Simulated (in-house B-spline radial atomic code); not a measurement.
Whole-atom quantities along the 5-electron series, configuration 1s2 2s2 2p1/2(1). Breit and QED terms are first order and not part of the total energy; the density at the nucleus is averaged over the nuclear charge. Computed with a radial B-spline atomic code at the basis-set limit: Dirac-Hartree-Fock, jj configuration that fills j = l - 1/2 first, finite nuclei.

For ions that NIST doesn't list, the configuration is carried over from the isoelectronic series.

```csv
ion,Z,E/Z² (Eh),Σ<r²> (bohr²),n(0)/Z³ (bohr⁻³),Lamb diamagnetic shielding (ppm),repulsion over attraction,Breit energy (eV),vacuum polarisation (eV)
Fm95+,100,-1.617,0.0078603,9.9034,7140.96,0.007718,650.57,-340.09
Md96+,101,-1.625,0.0076082,10.44,7293.91,0.0076205,675.07,-362.02
No97+,102,-1.6331,0.0073635,11.012,7451.66,0.0075243,700.4,-385.42
Lr98+,103,-1.6415,0.0071262,11.563,7613.72,0.0074299,726.55,-410.14
Rf99+,104,-1.6501,0.0068954,12.211,7781.82,0.0073362,753.65,-436.81
Db100+,105,?,?,?,?,?,?,?
Sg101+,106,-1.6681,0.0064534,13.643,8135.27,0.0071523,810.72,-495.81
Bh102+,107,?,?,?,?,?,?,?
Hs103+,108,-1.6872,0.0060356,15.311,8514.42,0.0069725,871.92,-563.51
Mt104+,109,-1.6971,0.0058359,16.114,8712.66,0.0068852,904.02,-600.31
Ds105+,110,?,?,?,?,?,?,?
Rg106+,111,-1.7179,0.0054518,18.064,9134.13,0.0067122,971.96,-682.95
Cn107+,112,-1.7288,0.0052674,19.135,9356.99,0.0066273,1007.79,-728.72
Fl109+,114,-1.7516,0.0049133,21.529,9830.1,0.00646,1083.52,-830.66
Mc110+,115,-1.7636,0.0047429,22.916,10082.3,0.0063773,1123.63,-887.76
Lv111+,116,-1.7759,0.0045773,24.333,10344.1,0.006296,1165.19,-948.61
Ts112+,117,-1.7887,0.0044157,25.908,10618,0.0062151,1208.44,-1014.44
Og113+,118,-1.802,0.0042583,27.604,10904.1,0.0061351,1253.39,-1085.31
```

**Question.** Fill in the row of Db100+.

**Answer.** E/Z² (Eh): -1.659; Σ<r²> (bohr²): 0.0066713; n(0)/Z³ (bohr⁻³): 12.903; Lamb diamagnetic shielding (ppm): 7955.56; repulsion over attraction: 0.0072437; Breit energy (eV): 781.69; vacuum polarisation (eV): -465.32.

**Question.** Fill in the row of Bh102+.

**Answer.** E/Z² (Eh): -1.6775; Σ<r²> (bohr²): 0.0062417; n(0)/Z³ (bohr⁻³): 14.435; Lamb diamagnetic shielding (ppm): 8321.29; repulsion over attraction: 0.007062; Breit energy (eV): 840.77; vacuum polarisation (eV): -528.43.

**Question.** Fill in the row of Ds105+.

**Answer.** E/Z² (Eh): -1.7073; Σ<r²> (bohr²): 0.0056414; n(0)/Z³ (bohr⁻³): 17.015; Lamb diamagnetic shielding (ppm): 8918.84; repulsion over attraction: 0.0067986; Breit energy (eV): 937.33; vacuum polarisation (eV): -639.96.

**Question.** With what power of Z does the column «Σ<r²> (bohr²)» change over this range?

**Answer.** A fit of the logarithm of its size against log Z from Z = 100 to 118 has slope -3.70. Unscreened non-relativistic hydrogenic orbitals would give -2.

Cost: 18 timed runs behind this needed 0.08 to 0.26 s of wall time each (median 0.13 s), on one thread (processor not recorded).
